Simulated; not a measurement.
cis-Fe(H2O)2(hfac)2 (C₁₀H₆F₁₂FeO₆), 35 atoms. Hardware: 2 threads of AMD EPYC 7R13 on a shared host and a share (18 GiB) of an NVIDIA H100 80GB HBM3.

The 6-31G sets use Cartesian d functions. Single mean-field runs in def2-SVP, def2-TZVP are fitted with def2-universal-jkfit.

**Question.** How many basis functions does each of these runs have, and roughly what does it cost? revPBE-D4/def2-TZVP, charge 0 triplet, energy, from earlier orbitals; r2SCAN-D4/def2-TZVP, charge 0 singlet, energy, from earlier orbitals; PBE-D4/def2-SVP, charge 0 quintet, energy, from earlier orbitals; BHLYP-D4/def2-TZVP, charge 0 singlet, energy, from earlier orbitals; PBE-D4/def2-TZVP, charge 1 sextet, energy, from earlier orbitals; PBE0-D4/def2-TZVP, charge -1 sextet at the geometry of the charge 0 quintet, energy; r2SCAN-D4/def2-TZVP, charge -1 quartet at the geometry of the charge 0 quintet, energy, from earlier orbitals; B3LYP-D4/6-31G, charge 0 triplet, energy; PBE-D4/def2-SVP, charge 0 quintet, relaxation, 33 steps; PBE0-D4/def2-TZVP, charge -1 quartet at the geometry of the charge 0 quintet, energy; BHLYP-D4/def2-TZVP, charge 0 quintet, energy, from earlier orbitals; PBE0-D4/def2-SVP, charge 0 quintet, energy, from earlier orbitals.

**Answer.** Other jobs shared the machine, so times can vary by a factor of up to 3. A dash marks memory too small to be measured apart from the calling script's.

```json
{"run": "BHLYP-D4/def2-TZVP, charge 0 singlet, energy, from earlier orbitals", "functions": "949", "fitting or Cholesky vectors": "2508", "wall time": "8.5 s", "peak host memory (GiB)": "–"}
{"run": "PBE-D4/def2-SVP, charge 0 quintet, energy, from earlier orbitals", "functions": "453", "fitting or Cholesky vectors": "2508", "wall time": "9.1 s", "peak host memory (GiB)": "–"}
{"run": "r2SCAN-D4/def2-TZVP, charge 0 singlet, energy, from earlier orbitals", "functions": "949", "fitting or Cholesky vectors": "2508", "wall time": "11 s", "peak host memory (GiB)": "–"}
{"run": "revPBE-D4/def2-TZVP, charge 0 triplet, energy, from earlier orbitals", "functions": "949", "fitting or Cholesky vectors": "2508", "wall time": "12 s", "peak host memory (GiB)": "–"}
{"run": "PBE0-D4/def2-SVP, charge 0 quintet, energy, from earlier orbitals", "functions": "453", "fitting or Cholesky vectors": "2508", "wall time": "14 s", "peak host memory (GiB)": "–"}
{"run": "PBE-D4/def2-TZVP, charge 1 sextet, energy, from earlier orbitals", "functions": "949", "fitting or Cholesky vectors": "2508", "wall time": "16 s", "peak host memory (GiB)": "–"}
{"run": "B3LYP-D4/6-31G, charge 0 triplet, energy", "functions": "293", "fitting or Cholesky vectors": "3086", "wall time": "18 s", "peak host memory (GiB)": "–"}
{"run": "PBE0-D4/def2-TZVP, charge -1 sextet at the geometry of the charge 0 quintet, energy", "functions": "949", "fitting or Cholesky vectors": "2508", "wall time": "23 s", "peak host memory (GiB)": "1.7"}
{"run": "BHLYP-D4/def2-TZVP, charge 0 quintet, energy, from earlier orbitals", "functions": "949", "fitting or Cholesky vectors": "2508", "wall time": "24 s", "peak host memory (GiB)": "1.7"}
{"run": "r2SCAN-D4/def2-TZVP, charge -1 quartet at the geometry of the charge 0 quintet, energy, from earlier orbitals", "functions": "949", "fitting or Cholesky vectors": "2508", "wall time": "24 s", "peak host memory (GiB)": "1.9"}
{"run": "PBE0-D4/def2-TZVP, charge -1 quartet at the geometry of the charge 0 quintet, energy", "functions": "949", "fitting or Cholesky vectors": "2508", "wall time": "42 s", "peak host memory (GiB)": "1.7"}
{"run": "PBE-D4/def2-SVP, charge 0 quintet, relaxation, 33 steps", "functions": "453", "fitting or Cholesky vectors": "2508", "wall time": "3 min", "peak host memory (GiB)": "–"}
```
